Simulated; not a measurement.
Reactions of CH4BFSe (`C[Se]BF`).

Gas-phase electronic energies from the program, PBE0-D4/def2-TZVP geometries. CCSD(T)/CBS adds triple-zeta CCSD(T) − MP2 to the extrapolated MP2 energy (def2 sets, frozen cores). This one scheme is used for every species. Elements past krypton have def2 core potentials. For Ga, Ge, I, Se outer-core shells are correlated without core-valence functions, which leaves a few kJ/mol of doubt a bond. Scalar relativity is left out up to krypton. Each species was taken in one conformer, which may not be the lowest.

Problem. Order these by ΔE at CCSD(T)/CBS, lowest first. (Best estimate.)
A. `C[Se]BF` + `CN1BC1` → `CCN1BC1` + `FB[SeH]`
B. `C[Se]BF` + PH₃ → `C[Se]P` + `BF`
C. `C[Se]BF` + `[GaH3]` → `C[Se][GaH2]` + `BF`
D. `C[Se]BF` + `[OH][GeH3]` → `FB[O][GeH3]` + `C[SeH]`
E. `C[Se]BF` + CH₃OH → `C[Se]CO` + `BF`
F. `C[Se]BF` + `FC[SiH2]I` → `C[SiH](I)CF` + `FB[SeH]`

Solution. D (-80.1 kJ/mol), F (-59.4 kJ/mol), C (-43.7 kJ/mol), A (-11.0 kJ/mol), B (+57.3 kJ/mol), E (+101.0 kJ/mol).

Largest T1 diagnostic: 0.013, for `BF`.

Wall times of runs on species here: PBE0-D4/def2-TZVP vibrational analysis (12 runs), 2.1 s to 2.2 min each. They ran on 2 to 4 threads of various Arm Neoverse and Intel Xeon processors (where recorded). Some shared hosts; development build.
